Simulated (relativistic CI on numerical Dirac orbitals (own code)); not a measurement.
**Line list: Forbidden lines, Rf32+**

Computed by Dirac-Coulomb-Breit CI, orbitals from a KLI potential per configuration, model QED, unscaled Slater integrals (own radial code, finite nucleus).

Configurations in the expansion (outside the closed core [Kr] 4d10 4f14): 5s²5p⁶5d⁴, 5s²5p⁶5d³5f, 5s²5p⁵5d⁵, 5s²5p⁶5d³5g, 5s²5p⁶5d³6s, 5s²5p⁵5d⁴5f, 5s5p⁶5d⁵, 5s²5p⁶5d²5f6s, 5s²5p⁶5d³6p, 5s²5p⁵5d⁴5g, 5s5p⁶5d⁴5f, 5s²5p⁶5d²6s6p, 5s²5p⁶5d³6d, 5s²5p⁶5d²5f5g, 5s²5p⁶5d³7s, 5s²5p⁶5d²6s², 5s²5p⁶5d5f6s², 5s²5p⁶5d5g6s², 5s²5p⁵5d²5f6s², 5p⁶5d⁶, 5p⁵5d⁷, 5p⁵5d⁶5f. Double excitations out of closed p, d and f shells are left out; levels of such configurations are missing from the list, as are those of other unlisted configurations, and high levels can miss mixing partners. These lack a partner that the ground configuration has and come out too high: 5s²5p⁵5d⁴5g.

| λ vac (nm) | Lower | Upper | Type | A (s⁻¹) | gf | Branching (%) |
| --- | --- | --- | --- | --- | --- | --- |
| 37.274 | 5s²5p⁶5d⁴ ³H5 [10] | 5s²5p⁶5d⁴ ¹G4 [30] | M1 | 6.11e+04 | 1.15e-05 | 33.7 |
| 40.137 | 5s²5p⁶5d⁴ ³F3 [13] | 5s²5p⁶5d⁴ ¹G4 [30] | M1 | 4.87e+04 | 1.06e-05 | 26.8 |
| 41.447 | 5s²5p⁶5d⁴ ³F3 [5] | 5s²5p⁶5d⁴ ³F4 [17] | M1 | 4.26e+04 | 9.88e-06 | 94.8 |
| 41.625 | 5s²5p⁶5d⁴ ⁵D2 [4] | 5s²5p⁶5d⁴ ³F2 [16] | M1 | 4.36e+04 | 5.66e-06 | 26.6 |
| 42.567 | 5s²5p⁶5d⁴ ⁵D3 [9] | 5s²5p⁶5d⁴ ³F2 [25] | M1 | 6.29e+04 | 8.54e-06 | 25.4 |
| 42.880 | 5s²5p⁶5d⁴ ³F3 [5] | 5s²5p⁶5d⁴ ³F2 [16] | M1 | 1.18e+05 | 1.62e-05 | 71.7 |
| 44.405 | 5s²5p⁶5d⁴ ⁵D4 [20] | 5s²5p⁶5d⁴ ³F4 [32] | M1 | 1.99e+05 | 5.30e-05 | 49.7 |
| 44.960 | 5s²5p⁶5d⁴ ⁵D2 [6] | 5s²5p⁶5d⁴ ³D1 [22] | M1 | 1.54e+05 | 1.40e-05 | 40.0 |
| 45.068 | 5s²5p⁶5d⁴ ⁵D0 [7] | 5s²5p⁶5d⁴ ³D1 [22] | M1 | 1.39e+05 | 1.27e-05 | 36.0 |
| 47.666 | 5s²5p⁶5d⁴ ³F3 [13] | 5s²5p⁶5d⁴ ³D3 [26] | M1 | 7.05e+04 | 1.68e-05 | 38.1 |
| 47.844 | 5s²5p⁶5d⁴ ⁵D2 [6] | 5s²5p⁶5d⁴ ³F3 [21] | M1 | 1.77e+05 | 4.25e-05 | 57.1 |
| 48.451 | 5s²5p⁶5d⁴ ³F4 [3] | 5s²5p⁶5d⁴ ³F3 [13] | M1 | 6.51e+04 | 1.60e-05 | 75.6 |
| 48.654 | 5s²5p⁶5d⁴ ³H5 [10] | 5s²5p⁶5d⁴ ³H6 [24] | M1 | 7.04e+04 | 3.25e-05 | 54.1 |
| 48.661 | 5s²5p⁶5d⁴ ³F3 [13] | 5s²5p⁶5d⁴ ³F2 [25] | M1 | 7.61e+04 | 1.35e-05 | 30.8 |
| 49.092 | 5s²5p⁶5d⁴ ³H5 [10] | 5s²5p⁶5d⁴ ³G5 [23] | M1 | 4.19e+04 | 1.67e-05 | 27.1 |
| 50.359 | 5s²5p⁶5d⁴ ³H4 [8] | 5s²5p⁶5d⁴ ⁵D4 [20] | M1 | 1.94e+05 | 6.63e-05 | 69.7 |
| 50.373 | 5s²5p⁶5d⁴ ⁵D3 [9] | 5s²5p⁶5d⁴ ³F3 [21] | M1 | 1.07e+05 | 2.84e-05 | 34.4 |
| 50.644 | 5s²5p⁶5d⁴ ⁵D1 [2] | 5s²5p⁶5d⁴ ⁵D0 [7] | M1 | 3.10e+05 | 1.19e-05 | 100.0 |
| 50.707 | 5s²5p⁶5d⁴ ¹I6 [11] | 5s²5p⁶5d⁴ ³H6 [24] | M1 | 5.92e+04 | 2.97e-05 | 45.6 |
| 50.751 | 5s²5p⁶5d⁴ ³F4 [17] | 5s²5p⁶5d⁴ ³F3 [29] | M1 | 7.37e+04 | 1.99e-05 | 45.5 |
| 50.780 | 5s²5p⁶5d⁴ ⁵D1 [2] | 5s²5p⁶5d⁴ ⁵D2 [6] | M1 | 1.83e+05 | 3.54e-05 | 82.5 |
| 51.089 | 5s²5p⁶5d⁴ ³F3 [5] | 5s²5p⁶5d⁴ ³G4 [14] | M1 | 2.58e+04 | 9.09e-06 | 95.2 |
| 51.137 | 5s²5p⁶5d⁴ ⁵D3 [9] | 5s²5p⁶5d⁴ ⁵D4 [20] | M1 | 6.57e+04 | 2.32e-05 | 23.6 |
| 51.913 | 5s²5p⁶5d⁴ ⁵D2 [4] | 5s²5p⁶5d⁴ ³D1 [12] | M1 | 1.24e+05 | 1.51e-05 | 98.7 |
| 53.403 | 5s²5p⁶5d⁴ ³F4 [3] | 5s²5p⁶5d⁴ ³H5 [10] | M1 | 6.47e+04 | 3.04e-05 | 99.8 |
| 55.127 | 5s²5p⁶5d⁴ ³G4 [14] | 5s²5p⁶5d⁴ ³G5 [23] | M1 | 5.66e+04 | 2.84e-05 | 36.6 |
| 57.486 | 5s²5p⁶5d⁴ ³F4 [3] | 5s²5p⁶5d⁴ ³H4 [8] | M1 | 1.17e+05 | 5.21e-05 | 89.6 |
| 57.496 | 5s²5p⁶5d⁴ ³P0 [1] | 5s²5p⁶5d⁴ ⁵D1 [2] | M1 | 1.28e+05 | 1.90e-05 | 100.0 |
| 58.758 | 5s²5p⁶5d⁴ ⁵D2 [4] | 5s²5p⁶5d⁴ ⁵D3 [9] | M1 | 5.33e+04 | 1.93e-05 | 41.2 |
| 61.290 | 5s²5p⁶5d⁴ ³F3 [5] | 5s²5p⁶5d⁴ ⁵D3 [9] | M1 | 7.54e+04 | 2.97e-05 | 58.3 |

Terms are leading LS components. Brackets give the number of a level in order of energy, since labels repeat. The list gives strong lines, with weight on those to low levels, among the lowest 400 of 10155 levels, so that lines to higher ones, which can be the strongest, are missing. Levels whose partners in the same complex of configurations lie outside the list can be far off, and so can their lines. Rates are taken at the computed energies, electric ones in the length gauge.

At this charge energies of transitions that change n are usually good to better than 1 %, and those within a shell (Δn = 0) to a few per cent. Terms inside the open d or f shell come out 10 to 20 % too wide with unscaled integrals.

LS names give the leading component of a level, which can be under half, so a name can repeat, a term be missing and a line seem to break the LS rules.

The calculation behind this needed 14 s of wall time on one thread of Arm Neoverse V2. The host was shared with other jobs, which can slow a run.
